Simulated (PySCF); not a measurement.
# Mayer bond orders and bond lengths

PdCpBr(PH3), C5H8BrPPd (singlet state).
Cartesian coordinates in Å at the PBE0-D3(BJ)/def2-SVP level; atoms count from 1:
```
atom  x, y, z in Å
Pd1    0.259   -0.057   -0.598
C2    -0.818   -0.299    1.336
C3    -0.204    1.013    1.494
C4     1.169    0.836    1.438
C5     1.428   -0.590    1.283
C6     0.207   -1.289    1.364
H7    -1.890   -0.496    1.377
H8    -0.738    1.959    1.572
H9     1.930    1.614    1.453
H10    2.419   -1.037    1.206
H11    0.071   -2.368    1.326
Br12   1.971   -0.057   -2.337
P13   -1.156    0.142   -2.309
H14   -0.988    1.261   -3.160
H15   -2.562    0.226   -2.105
H16   -1.133   -0.893   -3.274
```

Bond orders from the PBE0/pcSseg-1 (def2-TZVP on Pd) density (PySCF). Geometry: PBE0-D3(BJ)/def2-SVP; no solvent, vibrations or thermal averaging. Atoms past krypton carry effective core potentials; spin–orbit coupling is left out. The calculation is non-relativistic apart from the core potentials, for bromine too.

(1) Set the Mayer orders of the bonds beside their lengths.

## Answers

(1) 
```json
{"bond": "Pd1–C2", "length (Å)": "2.226", "Mayer order": "0.426"}
{"bond": "Pd1–C3", "length (Å)": "2.394", "Mayer order": "0.196"}
{"bond": "Pd1–C4", "length (Å)": "2.402", "Mayer order": "0.211"}
{"bond": "Pd1–C5", "length (Å)": "2.278", "Mayer order": "0.359"}
{"bond": "Pd1–C6", "length (Å)": "2.317", "Mayer order": "0.213"}
{"bond": "Pd1–Br12", "length (Å)": "2.440", "Mayer order": "0.746"}
{"bond": "Pd1–P13", "length (Å)": "2.229", "Mayer order": "0.791"}
{"bond": "C2–C3", "length (Å)": "1.457", "Mayer order": "1.082"}
{"bond": "C2–C6", "length (Å)": "1.425", "Mayer order": "1.203"}
{"bond": "C2–H7", "length (Å)": "1.090", "Mayer order": "0.994"}
{"bond": "C3–C4", "length (Å)": "1.386", "Mayer order": "1.436"}
{"bond": "C3–H8", "length (Å)": "1.089", "Mayer order": "0.990"}
{"bond": "C4–C5", "length (Å)": "1.458", "Mayer order": "1.081"}
{"bond": "C4–H9", "length (Å)": "1.089", "Mayer order": "0.990"}
{"bond": "C5–C6", "length (Å)": "1.409", "Mayer order": "1.271"}
{"bond": "C5–H10", "length (Å)": "1.090", "Mayer order": "0.991"}
{"bond": "C6–H11", "length (Å)": "1.088", "Mayer order": "0.990"}
{"bond": "P13–H14", "length (Å)": "1.416", "Mayer order": "0.927"}
{"bond": "P13–H15", "length (Å)": "1.423", "Mayer order": "0.914"}
{"bond": "P13–H16", "length (Å)": "1.415", "Mayer order": "0.930"}
```

Bonds between the same two heavy elements. C–Pd: lowest Pd1–C3 (0.196, 2.394 Å), highest Pd1–C2 (0.426, 2.226 Å). C–C: lowest C4–C5 and C2–C3 (1.081, 1.458 Å), highest C3–C4 (1.436, 1.386 Å). Bonds named together lie within 0.004.

Task: Sum the orders of all bonds at each heavy atom with more than one neighbour.

Result: Pd1 2.942, C2 3.705, C3 3.704, C4 3.718, C5 3.702, C6 3.677, P13 3.562. Orders between atoms that aren't bonded are not in these sums.

Mayer orders depend on the basis set.

The run behind these numbers computed NMR shieldings as well. On one thread of an Arm Neoverse N1, shared host with 64 logical CPUs at a one-minute load of 51, this took 2.2 min wall (grids of density and orbitals included) and 1.3 GiB of memory at its peak.
